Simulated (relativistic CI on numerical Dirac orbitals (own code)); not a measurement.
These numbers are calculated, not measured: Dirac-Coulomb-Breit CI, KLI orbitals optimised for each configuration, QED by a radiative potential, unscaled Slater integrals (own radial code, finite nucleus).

Configurations in the expansion (outside the closed core [Ne]): 3s²3p⁶3d⁶, 3s²3p⁵3d⁷, 3s²3p⁴3d⁸, 3s3p⁶3d⁷, 3p⁶3d⁸, 3s3p⁵3d⁸, 3s²3p⁶3d⁵4s, 3s²3p⁶3d⁵4p, 3s²3p⁴3d⁷4s, 3s²3p⁶3d⁵4d, 3s²3p⁴3d⁷4p, 3s²3p⁵3d⁶4s, 3s²3p⁶3d⁵4f, 3s²3p⁴3d⁷4d, 3s3p⁵3d⁷4s, 3s²3p⁵3d⁶4p, 3s²3p⁶3d⁴4s², 3s²3p⁵3d⁶4d, 3s3p⁶3d⁶4s, 3p⁶3d⁷4s, 3s²3p⁶3d⁵5s, 3p⁶3d⁷4p, 3p⁶3d⁷4d, 3s3p⁶3d⁵4s². Levels of other configurations are missing.

At this charge energies of transitions that change n are usually good to better than 1 %, and those within a shell (Δn = 0) to a few per cent.

Outline of the computed level scheme of Ra LXV. Lowest level of each configuration: 3s²3p⁶3d⁶ ³F4 at 0.000 eV; 3s²3p⁵3d⁷ ⁵G°6 at 560.030 eV.

Some strong electric-dipole decays among the lowest 45 levels: 3s²3p⁵3d⁷ ³D°3 → 3s²3p⁶3d⁶ ³F4 (3.9e+12 s⁻¹); 3s²3p⁵3d⁷ ³F°4 → 3s²3p⁶3d⁶ ³F4 (3.1e+12 s⁻¹); 3s²3p⁵3d⁷ ³P°2 → 3s²3p⁶3d⁶ ³P2 (1.8e+12 s⁻¹); 3s²3p⁵3d⁷ ¹P°1 → 3s²3p⁶3d⁶ ³P2 (1.4e+12 s⁻¹); 3s²3p⁵3d⁷ ³D°3 → 3s²3p⁶3d⁶ ³P2 (1.0e+12 s⁻¹); 3s²3p⁵3d⁷ ³G°5 → 3s²3p⁶3d⁶ ³F4 (5.5e+11 s⁻¹); 3s²3p⁵3d⁷ ¹P°1 → 3s²3p⁶3d⁶ ³P0 (5.0e+11 s⁻¹); 3s²3p⁵3d⁷ ³D°3 → 3s²3p⁶3d⁶ ³P2 (3.2e+11 s⁻¹).

LS names give the leading component of a level, which can be under half, so a name can repeat, a term be missing and a line seem to break the LS rules.

The run behind this took 20 s (wall time) on one thread (processor not recorded).
